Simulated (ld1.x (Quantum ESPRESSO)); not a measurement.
# Plane-wave convergence, TM potential for Ra (Z = 88)

| Item | Value |
| --- | --- |
| Element | radium |
| Generator | ld1.x (Quantum ESPRESSO) 7.5 |
| Type | norm-conserving Troullier–Martins (Kleinman–Bylander form) |
| Functional | PBE |
| Relativity | scalar-relativistic |
| Frozen core | [Xe] 4f14 5d10 |
| Valence charge | 10 |
| Reference configuration | 6s2 6p6 6d0 7s0 7p0 (charge +2) |
| Partial waves | 6s (bound): rc 2.70 bohr; 6p (bound): rc 2.00 bohr; 6d (bound, empty): rc 3.35 bohr |
| Local potential | the d channel |
| Core correction | none |

The pseudo-atom Hamiltonian at the reference potential is diagonalised in spherical Bessel functions j_l(qr) that vanish at 20 bohr, with q² up to the cutoff. All-electron valence levels (Ry): 6s -3.4724, 7s -0.9256, 6p -2.1064, 7p -0.6332, 6d -0.8580.

Q: How do the lowest levels (Ry) of each channel move with the cutoff, and are there ghosts?

A:

```
cutoff (Ry)     s #1     s #2     p #1     p #2     d #1     f #1  Σ f·Δε (mRy)
          8  -3.4505  -0.9920  -2.0466  -0.6306  -0.8578  -0.3265         402.2
         12  -3.4694  -0.9928  -2.0715  -0.6324  -0.8579  -0.3267         215.2
         15  -3.4700  -0.9930  -2.0935  -0.6352  -0.8580  -0.3267          81.8
         21  -3.4714  -0.9930  -2.1037  -0.6365  -0.8580  -0.3267          18.2
         30  -3.4723  -0.9931  -2.1045  -0.6365  -0.8580  -0.3267          11.3
         40  -3.4723  -0.9931  -2.1060  -0.6367  -0.8580  -0.3267           2.4
         45  -3.4723  -0.9931  -2.1063  -0.6367  -0.8580  -0.3267           0.6
         55  -3.4723  -0.9931  -2.1063  -0.6367  -0.8580  -0.3267           0.5
        400  -3.4723  -0.9931  -2.1064  -0.6367  -0.8580  -0.3267           0.0
```

Result: no extra level below or beside the all-electron valence levels (s, p, d, f tested); 10 mRy is reached at 35 Ry and 1 mRy at 45 Ry.

Its largest configuration-test error is +1902 meV.

The calculation behind this needed 1.7 s (wall time) on one thread (processor not recorded).
